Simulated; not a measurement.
Reactions of Ge₃H₁₄Si₃ (`[SiH3][GeH2][SiH2][GeH2][SiH2][GeH3]`).

Calculated with an electronic-structure code (gas phase, PBE0-D4/def2-TZVP geometries, no zero-point term in ΔE). CBS: MP2 limit from def2 TZ/QZ plus the TZ coupled-cluster correction, frozen cores. This one scheme is used for every species. For Ge outer-core shells are correlated without core-valence functions, which leaves a few kJ/mol of doubt a bond. Scalar relativity is left out up to krypton. Each species was taken in one conformer, which may not be the lowest.

(1) Order these by ΔE at CCSD(T)/CBS, lowest first. (Estimate.)
A. `[SiH3][GeH2][SiH2][GeH2][SiH2][GeH3]` + `CO[SiH](N)O` → `CO[Si](N)(O)[SiH3]` + `[GeH3][SiH2][GeH2][SiH2][GeH3]`
B. `[SiH3][GeH2][SiH2][GeH2][SiH2][GeH3]` + `BO` → `B[O][GeH3]` + `[SiH3][GeH2][SiH2][GeH2][SiH3]`
C. `[SiH3][GeH2][SiH2][GeH2][SiH2][GeH3]` + `[SiH3][SiH2][GeH3]` → `[SiH3][SiH2][GeH2][GeH2][SiH2][GeH3]` + `[SiH3][GeH2][SiH3]`
D. `[SiH3][GeH2][SiH2][GeH2][SiH2][GeH3]` + `C=NCS` → `C=NCS[SiH3]` + `[GeH3][SiH2][GeH2][SiH2][GeH3]`

Largest T1 diagnostic: 0.014, for `BO`.

## Answers

(1) D (-0.33 eV), C (-0.15 eV), B (+0.06 eV), A (+0.35 eV).

Wall-clock times of runs on species here: PBE0-D4/def2-TZVP vibrational analysis (7 runs), 13 s to 3.5 min each. They ran on 2 to 4 threads of Arm Neoverse V1 or Arm Neoverse V2 (where recorded). Some shared hosts; development build.
